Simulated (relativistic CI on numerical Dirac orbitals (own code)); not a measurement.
Line list: Forbidden lines, Po V

Method of calculation: Dirac-Coulomb-Breit CI, KLI orbitals optimised for each configuration, QED by a radiative potential, valence Slater integrals scaled by 0.85, P86 correlation energy added to each configuration (own radial code, finite nucleus).

Configurations in the expansion (outside the closed core [Xe] 4f14): 5d10 6s2, 5d10 6s 6p, 5d10 6s 6d, 5d10 6s 6f, 5d10 6s 7s, 5d10 6s 5f, 5d10 6p 6d, 5d9 6s2 5f, 5d10 6s 7p, 5d9 6s2 6p, 5d10 6p2, 5d9 5f 6p2, 5d10 6d2, 5d9 5f 6d2, 5d10 5f2, 5d9 5f3. Double excitations out of closed p, d and f shells are left out; levels of such configurations are missing from the list, as are those of other unlisted configurations, and high levels can miss mixing partners. These lack a partner that the ground configuration has and come out too high: 5d9 6s2 6p.

```tsv
λ vac (Å)	Lower	Upper	Type	A (s⁻¹)	gf	Branching (%)
528.63	5d9 6s2 6p 3F°_3 [15]	5d9 6s2 5f 1G°_4 [61]	E2	6.69e+04	2.52e-05	39.6
529.71	5d9 6s2 6p 3P°_2 [16]	5d9 6s2 5f 1G°_4 [61]	E2	2.43e+04	9.21e-06	14.4
541.45	5d10 6s 5f 3F°_4 [18]	5d9 6s2 5f 3G°_5 [62]	E2	1.81e+04	8.76e-06	18.5
542.34	5d10 6s 5f 3F°_2 [19]	5d9 6s2 5f 1G°_4 [61]	E2	6.90e+03	2.74e-06	4.1
543.87	5d9 6s2 6p 3F°_3 [15]	5d9 6s2 5f 3H°_5 [57]	E2	6.37e+04	3.11e-05	44.2
551.91	5d10 6s 5f 3F°_3 [21]	5d9 6s2 5f 3G°_5 [62]	E2	3.67e+03	1.84e-06	3.8
552.81	5d10 6s 5f 3F°_3 [21]	5d9 6s2 5f 1G°_4 [61]	E2	1.47e+04	6.06e-06	8.7
560.83	5d10 6s 5f 1F°_3 [22]	5d9 6s2 5f 1G°_4 [61]	E2	7.51e+03	3.19e-06	4.4
569.50	5d10 6s 5f 3F°_3 [21]	5d9 6s2 5f 3H°_5 [57]	E2	6.39e+04	3.42e-05	44.3
623.22	5d9 6s2 6p 3F°_2 [25]	5d9 6s2 5f 1G°_4 [61]	E2	7.32e+03	3.84e-06	4.3
646.08	5d9 6s2 6p 3F°_4 [29]	5d9 6s2 5f 3G°_5 [62]	E2	2.96e+04	2.04e-05	30.3
647.31	5d9 6s2 6p 3F°_4 [29]	5d9 6s2 5f 1G°_4 [61]	E2	3.39e+03	1.92e-06	2.0
661.03	5d9 6s2 6p 1D°_2 [30]	5d9 6s2 5f 1G°_4 [61]	E2	1.97e+04	1.16e-05	11.6
670.31	5d9 6s2 6p 3F°_4 [29]	5d9 6s2 5f 3H°_5 [57]	E2	6.72e+03	4.98e-06	4.7
671.26	5d9 6s2 6p 3D°_3 [31]	5d9 6s2 5f 3G°_5 [62]	E2	4.41e+04	3.28e-05	45.1
678.86	5d9 6s2 6p 3F°_4 [29]	5d9 6s2 5f 3H°_6 [56]	E2	7.56e+04	6.79e-05	98.4
697.45	5d9 6s2 6p 3D°_3 [31]	5d9 6s2 5f 3H°_5 [57]	E2	6.91e+03	5.55e-06	4.8
3120.0	5d10 6s 6p 3P°_0 [2]	5d10 6s 6p 3P°_2 [4]	E2	9.46e+00	6.90e-08	4.2
3820.6	5d10 6s 6p 3P°_1 [3]	5d10 6s 6p 3P°_2 [4]	E2	7.17e+00	7.84e-08	3.2
3820.6	5d10 6s 6p 3P°_1 [3]	5d10 6s 6p 3P°_2 [4]	M1	2.10e+02	2.30e-06	92.5
```

Terms are leading LS components. Brackets give the number of a level in order of energy, since labels repeat. The list gives strong lines, with weight on those to low levels, among the lowest 64 of 1500 levels, so that lines to higher ones, which can be the strongest, are missing. Levels whose partners in the same complex of configurations lie outside the list can be far off, and so can their lines. Rates are taken at the computed energies, electric ones in the length gauge.

At this charge configurations can still be misplaced by up to about 7 % of their energy. Levels and lines within the n = 5 or 6 shells can be off by up to 10 % or somewhat more, and those that change n by about 2 %, since core polarisation is missing. Levels that differ in their count of f electrons can be misplaced by several ten thousand cm⁻¹, since the correlation energy of f electrons is missing or only estimated; rates across such gaps can be off by orders of magnitude.

LS names give the leading component of a level, which can be under half, so a name can repeat, a term be missing and a line seem to break the LS rules.

Timing: the run behind this needed 2.3 s (wall time) on one thread of Arm Neoverse V2. The host was shared with other jobs, which can slow a run.
